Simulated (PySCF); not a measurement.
Isomers of CH4B2O. Isolated molecules, 0 K electronic values unless said otherwise. One relaxed conformer stands for each flexible species; it need not be the lowest. Strings in code marks are SMILES.

These are B3LYP-D3(BJ)/def2-TZVP (PySCF) values and carry that method's errors. B3LYP has the VWN-RPA correlation part, as in Gaussian. Excitations are Tamm–Dancoff values on a coarser integration grid. The basis has no diffuse functions, so Rydberg states are missing or too high.

| species | LUMO (eV) | S1 excitation (TDA) (eV) | S1–T1 gap (TDA) (eV) | S1 oscillator strength |
|---|---|---|---|---|
| `OC1BB1` | -1.03 | 4.53 | 1.11 | 0.005 |
| `CBB=O` | -2.98 | 5.06 | 0.60 | 0.000 |
| `C=BBO` | -1.79 | 3.37 | 0.38 | 0.000 |
| `B(=B)OC` | -3.16 | 0.12 | -3.61 | 0.000 |
| `B=BCO` | -4.01 | 0.08 | -2.76 | 0.000 |
| `B(=C\OB)/[H]` | -2.37 | 2.32 | 0.48 | 0.000 |
| `O(B)B=C` | -1.67 | 4.05 | 0.98 | 0.228 |
| `B(CB)=O` | -2.28 | 5.84 | 0.64 | 0.001 |
| `B1BOC1` | -2.79 | 3.27 | 0.90 | 0.003 |
| `C1OB1B` | -2.44 | 4.58 | 0.91 | 0.088 |
| `BBC=O` | -2.38 | 3.68 | 0.65 | 0.021 |
